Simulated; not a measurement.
Values are calculated unless marked as measured or tabulated.
The germanium ion Ge+, configuration [Ar] 3d10 4s2 4p(up 1, down 0) (the NIST ground configuration). Level of theory: non-relativistic Kohn-Sham, TPSS, spin-polarised, spherical densities, point nucleus; meta-GGA in the generalised Kohn-Sham scheme (a radial shooting solver on a logarithmic mesh with Libxc functionals).

Normalised radial functions P(r) = r R(r), r in bohr:

r         3p down  4s down    4p up
0.004105   0.0057   0.0456   0.0014
0.005388   0.0096   0.0573   0.0023
0.007073   0.0160   0.0711   0.0039
0.009284   0.0267   0.0865   0.0065
0.01228    0.0445   0.1029   0.0108
0.01612    0.0721   0.1173   0.0175
0.02116    0.1147   0.1266   0.0277
0.02778    0.1778   0.1255   0.0430
0.03675    0.2696   0.1065   0.0652
0.04824    0.3861   0.0639   0.0932
0.06332    0.5208  -0.0052   0.1255
0.08312    0.6464  -0.0939   0.1552
0.1091     0.7106  -0.1790   0.1692
0.1444     0.6346  -0.2203   0.1480
0.1895     0.3548  -0.1703   0.0763
0.2487    -0.1323  -0.0157  -0.0451
0.3264    -0.7175   0.1951  -0.1838
0.4319    -1.1976   0.3484  -0.2769
0.5669    -1.3382   0.3105  -0.2512
0.7442    -1.1271   0.0586  -0.0898
0.9768    -0.7301  -0.3107   0.1658
1.282     -0.3560  -0.6337   0.4347
1.696     -0.1205  -0.7744   0.6333
2.227     -0.0281  -0.6883   0.6791
2.923     -0.0039  -0.4574   0.5660
3.836     -0.0003  -0.2222   0.3568
5.076     0.0000  -0.0709   0.1644
6.662     0.0000  -0.0143   0.0528
8.745     0.0000  -0.0016   0.0103

3p down: eigenvalue -124.14 eV, 1 radial node at r = 0.233 bohr, <r> = 0.652 bohr, 90 % of the charge inside 1.00 bohr. 4s down: eigenvalue -18.858 eV, 3 radial nodes at r = 0.0622, 0.254, 0.779 bohr, <r> = 2.06 bohr, 90 % of the charge inside 3.09 bohr. 4p up: eigenvalue -11.706 eV, 2 radial nodes at r = 0.227, 0.825 bohr, <r> = 2.53 bohr, 90 % of the charge inside 3.84 bohr.

Timing: the calculation behind this took 0.11 s of wall time on one thread (processor not recorded).
